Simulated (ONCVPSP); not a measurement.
# Building the ONCV potential for Si (PBE, scalar-relativistic).

ONCVPSP 4.0.1 was run on this input:

```
# ATOM AND REFERENCE CONFIGURATION
# atsym  z   nc   nv     iexc    psfile
  Si 14.00    3    2        4      upf
#
#   n    l    f
    1    0    2.00
    2    0    2.00
    2    1    6.00
    3    0    1.00
    3    1    3.00
#
# PSEUDOPOTENTIAL AND OPTIMIZATION
# lmax
    2
#
#   l,   rc,      ep,       ncon, nbas, qcut
    0    1.25    0.00    3    7    4.90
    1    2.10    0.00    4    8    4.30
    2    2.25    0.14    4    8    4.00
#
# LOCAL POTENTIAL
# lloc, lpopt,  rc(5),   dvloc0
    4    5    0.90    0.00
#
# VANDERBILT-KLEINMAN-BYLANDER PROJECTORs
# l, nproj, debl
    0    1    1.60
    1    2    3.30
    2    2    1.60
#
# MODEL CORE CHARGE
# icmod, fcfact, rcfact
    0    0.00    0.00
#
# LOG DERIVATIVE ANALYSIS
# epsh1, epsh2, depsh
   -2.00    5.00    0.02
#
# OUTPUT GRID
# rlmax, drl
    6.00    0.01
#
# TEST CONFIGURATIONS
# ncnf
    4
# nvcnf
#   n    l    f
    2
    3    0    2.00
    3    1    2.00
#
    2
    3    0    2.00
    3    1    1.00
#
    2
    3    0    2.00
    3    1    0.00
#
    2
    3    0    1.00
    3    1    2.00
#
```

Command:

```bash
oncvpsp.x < Si.dat > Si.out
```

Output (shortened: citation, most of the input echo, consistency checks and plot data are left out):

```
ONCVPSP  (Optimized Norm-Conservinng Vanderbilt PSeudopotential)
scalar-relativistic version 4.0.1

#   n    l    f        energy (Ha)
    1    0    2.00    -6.5694718E+01
    2    0    2.00    -5.1873699E+00
    2    1    6.00    -3.5721621E+00
    3    0    1.00    -4.2488424E-01
    3    1    3.00    -1.7157127E-01

Reference configufation results
  iterations    22
  all-electron total energy (Ha)   -2.89586398D+02

Begin loop to  construct optimized pseudo wave functions
and semi-local pseudopoentials for all angular momenta

Calculating optimized projector #   1

 for l=   0

    Fraction of norm inside rc  0.113074
    Optimizing pswf for qcut=   4.90 a_B^-1,  ecut=  12.00 Ha
    Residual kinetic energy error=  2.62D-03 Ha

    Energy error per electron        Cutoff
         Ha          eV             Ha
         0.01000     0.27211        4.87
         0.00100     0.02721       33.39
         0.00010     0.00272       96.38
         0.00001     0.00027      143.17

   Wellstate for l =  1  n =  5
     eigenvalue =   3.1284
     asymptotic potential =   3.6284
     half-point radius =  3.3062

Calculating optimized projector #   1

 for l=   1

    Fraction of norm inside rc  0.338858
    Optimizing pswf for qcut=   4.30 a_B^-1,  ecut=   9.26 Ha
    Residual kinetic energy error=  2.12D-05 Ha

    Energy error per electron        Cutoff
         Ha          eV             Ha
         0.01000     0.27211        2.10
         0.00100     0.02721        3.27
         0.00010     0.00272        6.98
         0.00001     0.00027       13.95

Calculating optimized projector #   2

 for l=   1

    Fraction of norm inside rc  0.201797
    Optimizing pswf for qcut=   4.30 a_B^-1,  ecut=   9.26 Ha
    Residual kinetic energy error=  4.43D-03 Ha

    Energy error per electron        Cutoff
         Ha          eV             Ha
         0.01000     0.27211        8.03
         0.00100     0.02721       11.47
         0.00010     0.00272       44.91
         0.00001     0.00027       59.22

   Wellstate for l =  2  n =  3
     eigenvalue =   0.1400
     asymptotic potential =   0.6400
     half-point radius =  6.8390

   Wellstate for l =  2  n =  5
     eigenvalue =   1.7400
     asymptotic potential =   2.2400
     half-point radius =  4.7258

Calculating optimized projector #   1

 for l=   2

    Fraction of norm inside rc  0.174362
    Optimizing pswf for qcut=   4.01 a_B^-1,  ecut=   8.02 Ha
    Residual kinetic energy error=  5.31D-04 Ha

    Energy error per electron        Cutoff
         Ha          eV             Ha
         0.01000     0.27211        4.30
         0.00100     0.02721        7.22
         0.00010     0.00272       24.06
         0.00001     0.00027       44.75

Calculating optimized projector #   2

 for l=   2

    Fraction of norm inside rc  0.185505
    Optimizing pswf for qcut=   4.01 a_B^-1,  ecut=   8.02 Ha
    Residual kinetic energy error=  2.80D-02 Ha

    Energy error per electron        Cutoff
         Ha          eV             Ha
         0.01000     0.27211        9.54
         0.00100     0.02721       23.09
         0.00010     0.00272       54.35
         0.00001     0.00027       61.66

Construct Vanderbilt / Kleinmman-Bylander projectors

B matrix Hermiticity error, ll=   1
   1   2   -9.6586E-05

  Orthonormal projector coefficients  4.6117E+00  4.6955E-01

B matrix Hermiticity error, ll=   2
   1   2   -2.2936E-05

  Orthonormal projector coefficients -6.2180E+00 -2.6937E+00

Pseudoatom total energy   -3.493061

Diagnostic tests using Vanderbilt-Kleinman-Bylander pseudopotentials
  1 or more projectors used as specified by nproj input data

   l    rcore       rmatch      e in        delta e   norm test  slope test

   0   1.2569217   1.2950846  -0.4248842  -0.0000580   0.9993635   0.9996527

   1   2.1024931   2.1663293  -0.1715713  -0.0000002   1.0000100   1.0000578
   1   2.1024931   2.1663293   3.1284287   0.0000526   1.0001078   1.0001078

   2   2.2589694   2.3275566   0.1400000   0.0000022   1.0000264   1.0000264
   2   2.2589694   2.3275566   1.7400000   0.0000044   1.0002922   1.0002922

 Testing for bound ghosts
   n   l    E NL Schr. Eq   E Basis Diag.   E Cutoff

       0                       -0.447818    117.03  WARNING - GHOST(-)
   1   0       -0.424942       -0.359069    117.03

   2   1       -0.171571       -0.164158     68.09

 Testing for highly-localized positive-energy ghosts
       l    <radius>/rc     E Basis Diag.   E Cutoff

       2        0.609584        2.531400     67.09  WARNING - GHOST(+)

Test configuration 0

   n   l     f        eae           eps        diff
   1   0  2.0000  -65.69471830
   2   0  2.0000   -5.18736989
   2   1  6.0000   -3.57216206
   3   0  1.0000   -0.42488424   -0.42494219   -5.80D-05
   3   1  3.0000   -0.17157127   -0.17157149   -2.21D-07

    Total energies and differences
      AE_ref= -2.89586398D+02  AE_tst= -2.89586398D+02  dif=  0.00D+00
      PS_ref= -3.49306060D+00  PS_tst= -3.49306060D+00  dif=  1.07D-14
      PSP excitation error= -1.07D-14

Test configuration 1

psatom: WARNING lschvkbb convergence error n,l,iter=   1   0  17
ea(ii),et,emin,emax -4.177209E-01 -4.224664E-01 -4.224664E-01 -4.224664E-01
run_config: WARNING for fully non-local PS atom, stg. 1
 WARNING no output for configuration 2

Test configuration 2

psatom: WARNING lschvkbb convergence error n,l,iter=   1   0  52
ea(ii),et,emin,emax -6.904706E-01 -6.970179E-01 -6.970179E-01 -6.970179E-01
run_config: WARNING for fully non-local PS atom, stg. 1
 WARNING no output for configuration 3

Test configuration 3

psatom: WARNING lschvkbb convergence error n,l,iter=   1   0  20
ea(ii),et,emin,emax -6.069738E-01 -6.193917E-01 -6.193917E-01 -6.193917E-01
run_config: WARNING for fully non-local PS atom, stg. 1
 WARNING no output for configuration 4

Test configuration 4

psatom: WARNING lschvkbb convergence error n,l,iter=   1   0  29
ea(ii),et,emin,emax -5.709883E-01 -5.771167E-01 -5.771167E-01 -5.771167E-01
run_config: WARNING for fully non-local PS atom, stg. 1
 WARNING no output for configuration 5
```

Note: ghosts flagged at negative energy: s at -12.2 eV; GHOST(+) flagged for d at 68.9 eV. A true bound ghost makes a file unfit for plane-wave use.

The run took about 2.9 s on one core of a shared server CPU.
